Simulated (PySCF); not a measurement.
Geometries of 3 isomers of C4H9NSi, from PySCF, PBE0-D3(BJ)/def2-SVP geometry optimisation, gas phase. One conformer each, no zero-point energy, no frequencies.

Question: Which is lowest in electronic energy at this level?
A.
```xyz
15
angstrom
Si    -0.003   -0.004    0.175
C     -0.010   -0.007    2.051
N     -0.014   -0.013    3.211
C      1.791   -0.013   -0.357
H      1.864   -0.044   -1.456
H      2.318   -0.890    0.047
H      2.312    0.891   -0.006
C     -0.891    1.553   -0.366
H     -0.885    1.633   -1.464
H     -0.400    2.449    0.044
H     -1.938    1.550   -0.026
C     -0.904   -1.554   -0.365
H     -1.934   -1.566    0.020
H     -0.390   -2.455    0.001
H     -0.948   -1.606   -1.465
```
B.
```xyz
15
angstrom
C      3.026   -0.158   -0.131
N      1.852   -0.280    0.314
Si     0.392    0.145   -0.569
C     -1.002   -1.125   -0.566
C     -1.953    0.053   -0.215
C     -0.945    1.073    0.384
H      3.280    0.242   -1.138
H      3.896   -0.455    0.486
H      0.732    0.718   -1.918
H     -1.260   -1.723   -1.451
H     -0.878   -1.805    0.292
H     -2.791   -0.213    0.450
H     -2.397    0.464   -1.137
H     -1.160    2.138    0.215
H     -0.807    0.910    1.466
```
C.
```xyz
15
angstrom
C      2.843   -0.294    0.051
N      1.916   -0.232   -0.801
Si     0.571    0.899   -0.764
C     -1.024   -0.048   -0.657
C     -1.544   -0.497    0.688
C     -2.239    0.606   -0.038
H      3.644   -1.054   -0.040
H      2.937    0.378    0.933
H      0.641    1.823    0.425
H      0.649    1.700   -2.021
H     -1.225   -0.727   -1.493
H     -2.032   -1.474    0.740
H     -0.966   -0.243    1.582
H     -3.211    0.398   -0.493
H     -2.142    1.623    0.353
```

Answer: A. That is Si(CN)Me3 (`C[Si](C)(C)C#N`), 32.9 kcal/mol below the next.

| SMILES | atoms numbered as above | E (Eh) | relative (kcal/mol) | relative (kJ/mol) | dipole (D) |
| --- | --- | --- | --- | --- | --- |
| C[Si](C)(C)C#N | – | -501.50134 | 0.0 | 0.0 | 4.21 |
| C=N[SiH]1CCC1 | [CH2:1]=[N:2][SiH:3]1[CH2:4][CH2:5][CH2:6]1 | -501.44894 | 32.9 | 137.6 | 0.94 |
| C=N[SiH2]C1CC1 | [CH2:1]=[N:2][SiH2:3][CH:4]1[CH2:5][CH2:6]1 | -501.43199 | 43.5 | 182.1 | 1.19 |

Time and hardware: 3 timed runs behind this (PBE0-D3(BJ)/def2-SVP geometry optimisation; inputs of 15 atoms) needed 28 s to 2.5 min of wall time each, on one thread of Arm Neoverse V1 or Intel Xeon 6975P-C (where recorded). Some hosts were shared, so the times are rough.
